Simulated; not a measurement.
Program: an electronic-structure code.

The input (input.yaml):

```yaml
crystal:
  periodic: [false, false, false]
  atoms:
    - { symbol: Al, position_ang: [-0.004031, 0.122542, -0.174083] }
    - { symbol: Cl, position_ang: [-0.025188, 0.488695, 1.915042] }
    - { symbol: "N", position_ang: [1.565281, 0.08986, -1.00484] }
    - { symbol: H, position_ang: [1.717077, -0.066712, -2.00229] }
    - { symbol: H, position_ang: [2.458557, 0.232262, -0.530655] }
    - { symbol: "N", position_ang: [-1.556411, -0.136808, -0.996753] }
    - { symbol: H, position_ang: [-2.45934, -0.11164, -0.52013] }
    - { symbol: H, position_ang: [-1.688106, -0.329863, -1.990617] }
    - { symbol: H, position_ang: [-0.00784, -0.288338, 5.114326] }
magnetization:
  spin_polarized: true
  initial_magnetization: 1
basis:
  gaussian: { orbitals: def2-SVP }
hamiltonian:
  xc: pbe
  dispersion: d4
neb:
  order_check: false
  images: 4
  f_tol: 0.03
  max_iterations: 8
  climbing: false
  final_atoms:
    - { symbol: Al, position_ang: [0.53082789, -0.90759549, 0.26597923] }
    - { symbol: Cl, position_ang: [1.01196906, -0.22151542, 2.28623492] }
    - { symbol: "N", position_ang: [1.26712188, 0.18893986, -1.0158333] }
    - { symbol: H, position_ang: [1.52646935, -0.22752166, -1.91729248] }
    - { symbol: H, position_ang: [2.06093416, 0.77255652, -0.71933537] }
    - { symbol: "N", position_ang: [-1.3775872, -0.05091636, 0.23666435] }
    - { symbol: H, position_ang: [-2.19241152, -0.64662361, 0.03593608] }
    - { symbol: H, position_ang: [-1.2944798, 0.66782763, -0.50238064] }
    - { symbol: H, position_ang: [-1.53284481, 0.42484654, 1.14002721] }
  initial_path:
    images:
      - { positions_ang: [[-0.004031, 0.122542, -0.174083], [-0.025188, 0.488695, 1.915042], [1.565281, 0.08986, -1.00484], [1.717077, -0.066712, -2.00229], [2.458557, 0.232262, -0.530655], [-1.556411, -0.136808, -0.996753], [-2.45934, -0.11164, -0.52013], [-1.688106, -0.329863, -1.990617], [-0.00784, -0.288338, 5.114326]] }
      - { positions_ang: [[-0.00242763, 0.07360551, -0.10445019], [-0.0161778, 0.30274163, 2.14097929], [1.6045881, 0.05926937, -0.98626384], [1.88732176, -0.4002373, -1.68177394], [2.31629005, 0.51318548, -0.8163591], [-1.59846664, -0.09458929, -0.98265749], [-2.40342072, -0.40922086, -0.6543827], [-1.78122803, 0.11236194, -1.83361107], [-0.00648007, -0.15711848, 4.72851904]] }
      - { positions_ang: [[-0.00082427, 0.02466901, -0.03481737], [-0.0071676, 0.11678826, 2.36691658], [1.64389519, 0.02867874, -0.96768769], [2.05756652, -0.73376259, -1.36125788], [2.1740231, 0.79410896, -1.10206319], [-1.64052228, -0.05237058, -0.96856198], [-2.34750145, -0.70680171, -0.7886354], [-1.87435007, 0.55458689, -1.67660514], [-0.00512014, -0.02589897, 4.34271208]] }
      - { positions_ang: [[0.10614751, -0.18135849, 0.05319507], [0.20026382, -0.02525382, 2.44115517], [1.58426337, 0.04849471, -0.96988635], [2.01944499, -0.76592452, -1.34425838], [2.09449853, 0.90216786, -1.13979927], [-1.60475752, -0.03519225, -0.72187851], [-2.29411575, -0.81379844, -0.67742219], [-1.79562483, 0.75412501, -1.37895787], [-0.31012111, 0.11673794, 3.54785232]] }
      - { positions_ang: [[0.3184877, -0.54447699, 0.15958715], [0.60611644, -0.12338462, 2.36369504], [1.42569262, 0.11871728, -0.99285983], [1.77295717, -0.49672309, -1.63077543], [2.07771634, 0.83736219, -0.92956732], [-1.49117236, -0.04305431, -0.24260708], [-2.24326364, -0.73021102, -0.32074306], [-1.54505231, 0.71097632, -0.94066925], [-0.92148296, 0.27079224, 2.34393977]] }
      - { positions_ang: [[0.53082789, -0.90759549, 0.26597923], [1.01196906, -0.22151542, 2.28623492], [1.26712188, 0.18893986, -1.0158333], [1.52646935, -0.22752166, -1.91729248], [2.06093416, 0.77255652, -0.71933537], [-1.3775872, -0.05091636, 0.23666435], [-2.19241152, -0.64662361, 0.03593608], [-1.2944798, 0.66782763, -0.50238064], [-1.53284481, 0.42484654, 1.14002721]] }
  n_images: 5
```

Run as:

```bash
$ dft run input.yaml --threads 2 --pin off --max-ram 3072MiB --backend cpu --events-out ev --progress --plain --runs-dir out
```

Question: What does the program answer?

Answer: The input was rejected before any iteration.

```
Error: YAML parse error: error: line 45 column 3: unknown field `n_images`, expected one of images, spring, climbing, order_check, relax_end_points, f_tol, exx_force_gate, max_iterations, max_displacement, density_extrapolation, optimiser, initial_path, freeze_fraction, magnetization_jump, magnetization_bend, levels_near_fermi, parallel_images, constraints, final_atoms
  --> <input>:45:3
   |
43 |       - { positions_ang: [[0.3184877, -0.54447699, 0.15958715], [0.…
44 |       - { positions_ang: [[0.53082789, -0.90759549, 0.26597923], [1…
45 |   n_images: 5
   |   ^ unknown field `n_images`, expected one of images, spring, climbing, order_check, relax_end_points, f_tol, exx_force_gate, max_iterations, max_displacement, density_extrapolation, optimiser, initial_path, freeze_fraction, magnetization_jump, magnetization_bend, levels_near_fermi, parallel_images, constraints, final_atoms
```

The PBE-D4/def2-SVP path search behind this (9 atoms in its input) lasted 0.02 s of wall time on 2 threads of Intel Xeon 6975P-C (Granite Rapids). The host was shared, and the program was a development build.
